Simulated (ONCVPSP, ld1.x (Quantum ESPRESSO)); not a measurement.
# Pseudopotentials across the periodic table

Generated with ld1.x 7.5 (TM, RRKJ, ultrasoft, PAW), atompaw 4.2 or ONCVPSP 4.0.1. The cutoff is in Ry: for ld1.x and atompaw files where the sum of valence levels is converged to 10 mRy in a Bessel basis, for ONCV files where the hardest occupied wave has 1 mHa per electron of residual kinetic energy. The error is the largest all-electron minus pseudo excitation energy over each file’s own test configurations (ionisations up to +4, promotions, holes and added fractions of an electron), all of which were solved. The labels leave out finer settings (local radius, basis sizes, second energies), which also bear on the numbers. Spin-polarised tests are not counted. The rows are a selection from randomly drawn settings: files with unsolved tests, undetermined cutoffs or missed reference levels are left out.

A true bound ghost makes a file unfit for plane-wave use even where its test errors are small: the radial tests pick states by their node count and pass the ghost by.

```tsv
element	potential	cutoff (Ry)	largest error (meV)	bound ghosts
H	TM, PBE, scalar-relativistic, rc 0.85/0.85 (sp), local smoothed, core correction no, reference 1s0.75	30	+0.1	none
Ti	ONCV, PBE, scalar-relativistic, rc 1.40/1.90/2.15/2.05 (spdf), local smoothed, core correction yes, reference 3s2 3p6 3d2 4s1 4p1, qcut 8.8/9/7.4/4.7, projectors 2/2/1/3	51	+6.1	none
Cr	ONCV, PBE, scalar-relativistic, rc 0.85/1.45/1.10 (spd), local smoothed, core correction yes, reference 3s2 3p6 3d5 4p1, qcut 7.8/9.8/7.7, projectors 2/2/2	601	+5.7	none
Se	ONCV, LDA (Perdew-Wang 92), scalar-relativistic, rc 1.55/1.80/0.95 (spd), local smoothed, core correction no, reference 3d10 4s2 4p4, qcut 4/7.1/19.4, projectors 2/2/1	270	-10	s
Lu	ONCV, PBE, scalar-relativistic, rc 2.15/2.30/2.65 (spd), local smoothed, core correction yes, reference 5s2 5p6 5d1 6s1.75 6p0.25, qcut 6.9/6.8/6.5, projectors 2/2/2	26	-28	none
W	ONCV, PBEsol, scalar-relativistic, rc 2.60/1.55/2.75 (spd), local smoothed, core correction yes, reference 5p6 5d4 6s2, qcut 2.2/8.4/5.5, projectors 2/3/1	51	-38	s, d
At	TM, PBE, scalar-relativistic, rc 1.50/2.35/1.75 (spd), local s, core correction yes, reference 5d10 6s2 6p5	70	-206	none
Am	ONCV, LDA (Perdew-Zunger), scalar-relativistic, rc 2.65/2.45/4.00/1.10 (spdf), local smoothed, core correction yes, reference 5f6.5 6s2 6p6 6d0.5 7s2, qcut 5.9/5.1/4.6/9.3, projectors 2/2/2/1	437	-29	s, p, d
```

Q: Fill in the row for Hg: ONCV, PBE, fully relativistic, rc 1.20/1.80/1.90 (spd), local smoothed, core correction no, reference 5s2 5p6 5d10 6s2, qcut 8.7/8.3/8.9, projectors 2/3/1.

A: cutoff 65 Ry, largest error +9.8 meV, bound ghosts: none.

Cost: 9 timed runs behind this took 1.2 to 7.7 s of wall time each (median 6.8 s), on one thread (processor not recorded).
